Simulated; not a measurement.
Reaction (formal exchange of groups at the Si–Si bond): `C[Si](C)([SiH3])Cl` + `C#C` → `C#C[Si](C)(C)Cl` + SiH₄

Gas-phase electronic energies from the program, PBE0-D4/def2-TZVP geometries. CCSD(T)/CBS adds triple-zeta CCSD(T) − MP2 to the extrapolated MP2 energy (def2 sets, frozen cores). This one scheme is used for every species. DFT in def2-TZVPP.

(1) Is it downhill or uphill in electronic energy at CCSD(T)/CBS, and by how much? (An estimate is asked.)

(2) What do these levels give: ωB97X-V, ωB97M-V, HF/def2-TZVPP, SCS-MP2/def2-TZVPP, CCSD/def2-TZVPP, HF/CBS(def2)? (Estimate.)

Largest T1 diagnostic among the species: 0.013.

Results:

(1) The calculation gave: Downhill: ΔE = -47.2 kJ/mol.

(2) The program gave: ωB97X-V -45.4, ωB97M-V -50.4, HF/def2-TZVPP -60.3, SCS-MP2/def2-TZVPP -59.3, CCSD/def2-TZVPP -50.5, HF/CBS(def2) -60.8 kJ/mol.

From PBE to PBE0 (25 % exact exchange), in def2-TZVPP and without D4, ΔE moves by −3.2 kJ/mol.

Wall-clock times of runs on species here: PBE0-D4/def2-TZVP vibrational analysis (2 runs), 6 to 9 s each. They ran on 2 threads (processor not recorded). Development build of the program.
